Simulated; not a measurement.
The numbers below are computed, except where a source is named.
Md94+, 7 electrons, occupied as [He] 2s2 2p3.

Code: a radial shooting solver on a logarithmic mesh with Libxc functionals. Model: scalar-relativistic Kohn-Sham, BLYP, spin-polarised, spherical densities, finite nucleus; open shells are filled with parallel spins first (spin-orbit coupling, left out, can overturn this in heavy ions); Fermi nuclear charge, rms radius 5.89 fm (estimated from 0.836 A^(1/3) + 0.57 fm).

Energy parts (eV):
part                       energy
total                  -514840.92
kinetic                 704412.84
electron-nucleus      -1233268.63
Hartree                  18427.30
exchange-correlation     -4412.43

Orbitals (lengths in bohr, moments of r in powers of bohr; <r^-3> diverges for s and p1/2; r(90%) holds 90 % of the orbital's charge):
| orbital | occ. | eigenvalue (eV) | <r> | r(90%) | <r^-3> |
|---|---|---|---|---|---|
| 1s up | 1 | -158529.6 | 0.01179 | 0.0221 | - |
| 1s down | 1 | -158453.3 | 0.01178 | 0.0221 | - |
| 2s up | 1 | -39525.37 | 0.04841 | 0.0758 | - |
| 2s down | 1 | -39383.14 | 0.04847 | 0.0759 | - |
| 2p up | 3 | -33917.97 | 0.04599 | 0.0751 | 76320 |
| 2p down | 0 | -33762.03 | 0.04608 | 0.0753 | 76110 |
| 3s down | 0 | -16418.81 | 0.1182 | 0.173 | - |
| 3s up | 0 | -16410.84 | 0.1170 | 0.171 | - |
| 3p down | 0 | -14798.06 | 0.1211 | 0.181 | 23140 |
| 3p up | 0 | -14781.06 | 0.1196 | 0.178 | 23740 |

The highest occupied level is 2p up at -33918 eV. Summed over all electrons, <r^2> = 0.01376 bohr^2, which gives a Langevin (diamagnetic) susceptibility term of -0.0109 x 10^-6 cm^3/mol. The spin density at the nucleus is -2635 e/bohr^3 (1s -6040, 2s 3405). The density falls to 0.001 e/bohr^3 at r = 0.22 bohr. The electron density at the nucleus is 1.444e+07 e/bohr^3 (large components only).

The run behind this took 0.09 s of wall time on one thread (processor not recorded).
